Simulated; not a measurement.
Reactions of C₂H₇NOZn (`C[N](C)[Zn][OH]`).

Program: an electronic-structure code. Geometries: PBE0-D4/def2-TZVP. ΔE: electronic, gas phase. CCSD(T)/CBS is the MP2 limit (def2-TZVPP, def2-QZVPP) plus CCSD(T) − MP2 in def2-TZVPP, frozen cores. This one scheme is used for every species, atoms too. For atomizations the MP2-based limit and the directly extrapolated one differ by several kJ/mol either way, and by 10 to 25 for some Ge, Se and Sn compounds, so smaller differences from it don't rank the levels. Functionals use def2-TZVPP. B3LYP here is the variant with VWN-RPA as its local correlation; programs differ in this. Open shells (•) are unrestricted, without spin–orbit coupling. Spin–orbit coupling would lower the free atoms: a little for C, O. For Br, Ge outer-core shells are correlated without core-valence functions, so the limit isn't a true one: a few kJ/mol of doubt a bond, and 10 to 20 or more in all where bonds break to atoms. Scalar relativity is left out up to krypton. One conformer a species, not always the lowest.

| reaction | B3LYP-D4 (kJ/mol) | LDA (SPW92) (kJ/mol) | CCSD(T)/def2-SVP (kJ/mol) | ωB97M-V (kJ/mol) | CCSD(T)/CBS(def2) (kJ/mol) |
| --- | --- | --- | --- | --- | --- |
| `C[N](C)[Zn][OH]` + HCl → `C[N](C)[Zn][Cl]` + H₂O | -94 | -85 | -94 | -98 | -100 |
| `C[N](C)[Zn][OH]` → 2 C• + 7 H• + N• + O• + Zn (atom) | 4134 | 4797 | 3894 | 4153 | 4151 |
| `C[N](C)[Zn][OH]` + `C[SiH](C)[SiH3]` → `[OH][Zn][SiH3]` + `CN(C)[SiH](C)C` | -89 | -82 | -82 | -96 | -86 |
| `C[N](C)[Zn][OH]` + `C[CH2][Ge][OH]` → `C[CH2][Zn][OH]` + `C[N](C)[Ge][OH]` | -77 | -79 | -76 | -73 | -72 |
| `C[N](C)[Zn][OH]` + NH₃ → `C[N](C)[Zn][NH2]` + H₂O | 24 | 17 | 27 | 22 | 22 |
| `C[N](C)[Zn][OH]` + `N=C(O)Br` → `C[N](C)[Zn][Br]` + `N=C(O)O` | -156 | -156 | -192 | -166 | -159 |
| `C[N](C)[Zn][OH]` + H₂S → `[OH][Zn][SH]` + dimethylamine | -90 | -83 | -80 | -94 | -94 |

Largest T1 diagnostic: 0.017, for Zn (atom).

Wall times of runs on species here (2 to 19 atoms): CCSD(T)/def2-SVP single point (11 runs), 0.1 to 14 s each on 2 to 4 threads, plus one NVIDIA H100 GPU for one of the runs; PBE0-D4/def2-TZVP vibrational analysis (17 runs), 0.8 s to 6.3 min each on 2 to 8 threads, plus one NVIDIA H100 GPU for one of the runs. They ran on various AMD EPYC, Arm Neoverse and Intel Xeon processors (where recorded). Some hosts and some GPUs were shared, and the program was a development build.
